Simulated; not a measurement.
All-electron atom: Ra XI in [Xe] 4f14 5d10.

All-electron calculation, scalar-relativistic Kohn-Sham, SCAN, spin-polarised, spherical densities, finite nucleus; meta-GGA in the generalised Kohn-Sham scheme; Fermi nuclear charge, rms radius 5.7211 fm. Program: a radial shooting solver on a logarithmic mesh with Libxc functionals.

Energy parts (hartree):
| part | energy |
|---|---|
| total | -24942.6290 |
| kinetic | 28809.2719 |
| electron-nucleus | -62320.6537 |
| Hartree | 9002.2771 |
| exchange-correlation | -433.5244 |

Orbitals (lengths in bohr, moments of r in powers of bohr; <r^-3> diverges for s and p1/2):
orbital  occ.  eigenvalue (hartree)  <r^-3>  <1/r>      <r>       <r^4>
1s          2             -3835.670       -  113.5  0.01456   2.476e-07
2s          2             -710.2295       -  26.75  0.06118  0.00003459
2p          6             -599.3171   39440  22.83  0.05639  0.00003025
3s          2             -180.4383       -  9.895   0.1577    0.001224
3p          6             -149.1298    9409  8.779   0.1610    0.001419
3d         10             -119.9606    1083  8.177   0.1464    0.001096
4s          2             -48.25087       -  4.293   0.3436     0.02539
4p          6             -37.96021    2411  3.821   0.3681     0.03462
4d         10             -26.90365   251.1  3.447   0.3838     0.04461
4f         14             -15.00059   54.46  3.090   0.3870     0.05701
5s          2             -13.86446       -  1.889   0.7309      0.4985
5p          6             -10.77395   531.4  1.645   0.8180      0.7970
5d         10              -7.29413   45.66  1.370   0.9575       1.578

The highest occupied level is 5d at -198.48 eV. The density falls to 0.001 e/bohr^3 at r = 2.28 bohr. Summed over all electrons, <r^2> = 21.91 bohr^2, which gives a Langevin (diamagnetic) susceptibility term of -17.4 x 10^-6 cm^3/mol. The electron density at the nucleus is 4.845e+06 e/bohr^3 (large components only). For comparison, the ionisation energy in NIST's Atomic Spectra Database is 205 eV (theoretical). In exact Kohn-Sham theory the highest level is minus the ionisation energy, but local and semilocal functionals leave it too shallow, through self-interaction and a potential that decays too fast; potentials with the right tail come closer.

Beside tabulated values, note that scalar-relativistic runs lack spin-orbit coupling.

Run time: the run behind this took 0.23 s on one thread (processor not recorded).
